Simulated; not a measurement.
Input:

Input:
```yaml
crystal:
  periodic: [false, false, false]
  atoms:
    - {symbol: Hf, position_ang: [-0.00656911, -0.00108817, 0.00273600]}
    - {symbol: H, position_ang: [0.91572553, -0.48238207, 1.55220429]}
    - {symbol: H, position_ang: [-0.26579710, 1.80843184, -0.37351045]}
    - {symbol: H, position_ang: [-0.17695233, -1.24770164, -1.37568614]}
basis:
  gaussian:
    orbitals: def2-SVP
hamiltonian:
  xc: {name: PBE0}
magnetization: {spin_polarized: true, initial_magnetization: 1}
```

### Question
What final total energy does it print?

### Answer
-49.66066 Eh (PBE0/def2-SVP). The basis has 47 functions.

The spin state was set by rule; other spins were not relaxed.
